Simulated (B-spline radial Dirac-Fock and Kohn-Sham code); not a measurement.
## Binding energies of Pu⁶⁵⁺

System: the Pu⁶⁵⁺ ion in the configuration [Ar] 3d10 4s1; nuclear rms radius 5.8948 fm (A = 244).

Calculated with a radial finite-basis atomic code, using relaxed Dirac-Fock hole states (ΔSCF) with Breit and QED corrections and a finite nucleus. Correlation energy is missing from these numbers. Energies are counted from the vacuum level. Not every subshell is listed.

All terms are in eV, carry their sign (relaxation lowers the binding energy) and add up to the binding energy; ⟨r⟩ is the mean radius of the orbital in the initial state.

| subshell | −ε (Koopmans) | relaxation | Breit | QED | binding energy | ⟨r⟩ (bohr) |
| --- | --- | --- | --- | --- | --- | --- |
| K | 126918.5 | -61.62 | -514.92 | -277.41 | ? | 0.013 |
| L1 | 27421.8 | -22.92 | -66.09 | -46.94 | 27285.8 | 0.055 |
| L2 | 26603.1 | -26.29 | -108.52 | -4.37 | 26463.9 | 0.044 |
| L3 | 22312.7 | -20.80 | -57.47 | -6.43 | 22228.0 | 0.054 |
| M2 | 9533.7 | -4.33 | -24.43 | -1.54 | 9503.4 | 0.131 |
| M3 | 8482.1 | -3.13 | -12.62 | -1.96 | 8464.4 | 0.148 |
| M4 | 7942.3 | -4.66 | -11.47 | 0.60 | 7926.7 | 0.127 |
| M5 | 7729.5 | -4.11 | -7.98 | 0.08 | 7717.5 | 0.132 |
| N1 | 4903.9 | -0.28 | -5.31 | -4.03 | 4894.3 | 0.275 |

**Question.** Which binding energy belongs in the row of K?

**Answer.** 126064.6 eV, the sum of the terms in that row (to rounding).

For the deepest level, K (1s), the Breit terms make up -0.408 % of the binding energy, QED -0.220 % and orbital relaxation -0.049 %.

Spin-orbit splittings: 2p 4236.0 eV, 3p 1039.0 eV, 3d 209.3 eV.

Going to the tabulated ground configuration of the next ion removes an electron from N1 (4s), computed at 4894.3 eV. NIST lists 4890 ± 30 eV as the ionisation energy of this species (theoretical), -4.32 eV from the computed value, within the stated uncertainty.
